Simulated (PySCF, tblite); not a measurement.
One entry of a table of gas-phase calculations, keyed by method. Lists by class give the value and the number of equivalent atoms.

```json
{
 "formula": "C2H4FSi",
 "smiles": "C=[C][SiH2]F",
 "charge": 0,
 "multiplicity": 2,
 "geometry_level": "GFN2-xTB",
 "atoms_angstrom": [
  ["C", 1.719, -0.309, -0.101],
  ["C", 0.51, 0.132, -0.195],
  ["Si", -1.282, 0.273, 0.138],
  ["F", -2.019, 0.079, -1.283],
  ["H", 2.543, 0.128, -0.655],
  ["H", 2.015, -1.149, 0.527],
  ["H", -1.88, -0.771, 0.969],
  ["H", -1.595, 1.626, 0.575]
 ],
 "electronic_structure_code": "PySCF",
 "results": {
  "GFN2-xTB geometry": {
   "point_group": "C1",
   "rotational_constants_GHz": [17.562, 3.136, 2.803]
  },
  "GFN2-xTB harmonic vibrations, gas phase": {
   "strongest_ir_bands_cm-1_km_per_mol_modes": [
    [498.2, 131.5, 1],
    [737.8, 139.4, 1],
    [783.5, 272.9, 1],
    [817.2, 284.1, 1],
    [2247.8, 309.4, 1],
    [2319.2, 229.1, 1]
   ],
   "zpe_kcal_per_mol": 28.9
  },
  "UKS B3LYP, pcH-1 on C F H Si, non-relativistic, mean-field spin-orbit, GIAO": {
   "g_iso": 2.00217,
   "g_tensor": [2.00168, 2.00202, 2.00281],
   "s2": 0.758,
   "a_iso_by_class_MHz": [
    ["1H", 190.1, 1],
    ["1H", 162.5, 1],
    ["13C", 135.6, 1],
    ["13C", -48.3, 1],
    ["1H", 44.2, 2]
   ],
   "spin_populations_mulliken_by_atom": [-0.18, 0.98, 0.0, 0.0, 0.07, 0.08, 0.05, 0.0]
  }
 }
}
```

⟨S²⟩ is 0.008 above the pure-spin value S(S + 1) = 0.75. With B = h/(8π²I), that is 505.379 GHz u Å² over I, the principal moments of inertia are 28.8, 161.2 and 180.3 u Å² (most abundant isotopes). The rotational constants make it an asymmetric top with κ = (2B − A − C)/(A − C) = -0.95, nearer the prolate limit (−1). The zero-point energy, half the sum of the 18 harmonic wavenumbers, equals 10100 cm⁻¹ or 121 kJ/mol.

 In GFN2-xTB open shells enter through the occupations alone, without spin polarisation, so single modes can be far off. Hyperfine couplings depend on the geometry, which wasn't re-optimised at a DFT level. Couplings of like nuclei are plain means over topologically equivalent atoms, as if these changed places fast (by rotation of a methyl-like group, say); in this geometry the members of some sets differ.

For the vibration job (GFN2-xTB), on an Intel Xeon Platinum 8488C with one thread, shared host with 96 logical CPUs at a one-minute load of 13, this took 0.1 s of wall time.

The values belong to the conformer `[CH2:1]=[C:2][SiH2:3][F:4]`: C1–C2–Si3–F4 -123°.
